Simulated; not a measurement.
Results of a calculation; reference values are marked as such.
Ionisation ladder of lead, from Pb22+ to Pb43+. Each ion is in the ground configuration listed by NIST, and IE = E(next ion) - E(this ion). Level of theory: Dirac Kohn-Sham, PBE, spin-unpolarised, spherical densities, finite nucleus; open shells fill j = l - 1/2 first; Fermi nuclear charge, rms radius 5.5012 fm (a radial shooting solver on a logarithmic mesh with Libxc functionals).

| species | configuration | IE, Delta-SCF (eV) | -e(HOMO) (eV) | HOMO | IE, NIST (eV) | kind | error (eV) |
|---|---|---|---|---|---|---|---|
| Pb22+ | [Kr] 4d10 4f13 5s1 | 637.45 | 622.55 | 5s1/2 | 650 | theory | -12.6 |
| Pb23+ | [Kr] 4d10 4f13 | 722.77 | 698.21 | 4f7/2 | 690 | theory | +32.8 |
| Pb24+ | [Kr] 4d10 4f12 | 772.71 | 747.54 | 4f7/2 | 750 | theory | +22.7 |
| Pb25+ | [Kr] 4d10 4f11 | 823.84 | 798.08 | 4f7/2 | 810 | theory | +13.8 |
| Pb26+ | [Kr] 4d10 4f10 | 876.12 | 849.79 | 4f7/2 | 870 | theory | +6.1 |
| Pb27+ | [Kr] 4d10 4f9 | 929.55 | 902.65 | 4f7/2 | 930 | theory | -0.4 |
| Pb28+ | [Kr] 4d10 4f8 | 984.11 | 956.65 | 4f7/2 | 990 | theory | -5.9 |
| Pb29+ | [Kr] 4d10 4f7 | 1039.8 | 1011.8 | 4f7/2 | 1050 | theory | -10.2 |
| Pb30+ | [Kr] 4d10 4f6 | 1103.8 | 1075.0 | 4f5/2 | 1120 | theory | -16.2 |
| Pb31+ | [Kr] 4d10 4f5 | 1162.1 | 1132.8 | 4f5/2 | 1180 | theory | -17.9 |
| Pb32+ | [Kr] 4d10 4f4 | 1221.4 | 1191.6 | 4f5/2 | 1240 | theory | -18.6 |
| Pb33+ | [Kr] 4d10 4f3 | 1281.9 | 1251.5 | 4f5/2 | 1300 | theory | -18.1 |
| Pb34+ | [Kr] 4d10 4f2 | 1343.4 | 1312.4 | 4f5/2 | 1360 | theory | -16.6 |
| Pb35+ | [Kr] 4d10 4f1 | 1405.9 | 1374.5 | 4f5/2 | 1430 | theory | -24.1 |
| Pb36+ | [Kr] 4d10 | 1704.6 | 1675.0 | 4d5/2 | 1704 | theory | +0.6 |
| Pb37+ | [Kr] 4d9 | 1764.0 | 1734.2 | 4d5/2 | 1760 | theory | +4.0 |
| Pb38+ | [Kr] 4d8 | 1824.1 | 1794.0 | 4d5/2 | 1819 | theory | +5.1 |
| Pb39+ | [Kr] 4d7 | 1884.7 | 1854.3 | 4d5/2 | 1884 | theory | +0.7 |
| Pb40+ | [Kr] 4d6 | 1945.9 | 1915.2 | 4d5/2 | 1945 | theory | +0.9 |
| Pb41+ | [Kr] 4d5 | 2007.7 | 1976.7 | 4d5/2 | 2004 | theory | +3.7 |
| Pb42+ | [Kr] 4d4 | 2103.5 | 2071.7 | 4d3/2 | 2101 | theory | +2.5 |
| Pb43+ | [Kr] 4d3 | 2167.4 | 2135.4 | 4d3/2 | 2163 | theory | +4.4 |

Reference values: NIST Atomic Spectra Database (exp. = measured, semi-emp. = semi-empirical, theory = theoretical value adopted there). The ionisation energy per charge of the ion left behind rises most, in proportion, at Pb36+ ([Kr] 4d10), from 39.053 to 46.069 eV. Spin polarisation and multiplet splitting are left out, so open shells lie too high by an amount that depends on their filling.

Beside tabulated values, note that spin-unpolarised runs miss the spin-polarisation part of the exchange energy of open shells.

Time and hardware: 23 timed runs behind this took 0.09 to 0.12 s of wall time each (median 0.1 s), on one thread (processor not recorded).
